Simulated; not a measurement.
Results of a calculation; reference values are marked as such.
Species: Pa IV. Configuration: [Xe] 4f14 5d10 5f2 6s1.75 6p6 7p0.25 (fractional occupations, a model configuration).

Level of theory: scalar-relativistic Kohn-Sham, r2SCAN, spin-polarised, spherical densities, finite nucleus; open shells are filled with parallel spins first (spin-orbit coupling, left out, can overturn this in heavy ions); meta-GGA in the generalised Kohn-Sham scheme; Fermi nuclear charge, rms radius 5.6995 fm (a radial shooting solver on a logarithmic mesh with Libxc functionals).

Energy parts (eV):
| part | energy |
|---|---|
| total | -739932.96 |
| kinetic | 865323.84 |
| electron-nucleus | -1866584.43 |
| Hartree | 273907.91 |
| exchange-correlation | -12580.28 |

Orbitals (lengths in bohr, moments of r in powers of bohr; r(max) is where P^2 peaks):
orbital,occ.,eigenvalue (eV),r(max),<r^4>,<r>
1s up,1,-113041.6,0.008288,2.079e-07,0.01388
1s down,1,-113041.6,0.008288,2.079e-07,0.01388
2s up,1,-21104.06,0.04911,0.00002861,0.05826
2s down,1,-21104.05,0.04911,0.00002861,0.05826
2p up,3,-17609.50,0.04184,0.00002577,0.05413
2p down,3,-17609.49,0.04184,0.00002577,0.05413
3s up,1,-5340.583,0.1388,0.001008,0.1502
3s down,1,-5340.337,0.1388,0.001008,0.1502
3p up,3,-4364.030,0.1413,0.001194,0.1542
3p down,3,-4363.776,0.1413,0.001194,0.1542
3d up,5,-3498.043,0.1156,0.0009232,0.1403
3d down,5,-3497.850,0.1156,0.0009231,0.1403
4s up,1,-1377.150,0.3096,0.02050,0.3258
4s down,1,-1377.001,0.3096,0.02050,0.3258
4p up,3,-1056.778,0.3301,0.02829,0.3502
4p down,3,-1056.664,0.3301,0.02829,0.3502
4d up,5,-726.9928,0.3335,0.03588,0.3640
4d down,5,-726.8598,0.3335,0.03587,0.3640
4f up,7,-376.2550,0.2914,0.04268,0.3624
4f down,7,-376.0197,0.2915,0.04260,0.3623
5s up,1,-323.1537,0.6477,0.3844,0.6845
5s down,1,-322.3977,0.6472,0.3819,0.6835
5p up,3,-225.2397,0.7183,0.6315,0.7694
5p down,3,-224.1613,0.7175,0.6257,0.7678
5d up,5,-119.5504,0.8149,1.333,0.9078
5d down,5,-118.0466,0.8133,1.320,0.9050
5f up,2,-26.0570,1.103,12.95,1.457
5f down,0,-24.2022,1.098,13.23,1.462
6s up,1,-71.1039,1.385,8.944,1.502
6s down,0.75,-69.3148,1.390,9.334,1.514
6p up,3,-46.7359,1.636,19.03,1.802
6p down,3,-45.4210,1.645,19.78,1.820
7p up,0.25,-16.1336,3.896,500.5,4.163

The highest occupied level is 7p up at -16.134 eV. The configuration is held as typed, so some empty levels lie below it. Spin moment in Bohr magnetons: 2.5. The density falls to 0.001 e/bohr^3 at r = 3.81 bohr.

The run behind this needed 0.29 s (wall time) on one thread (processor not recorded).
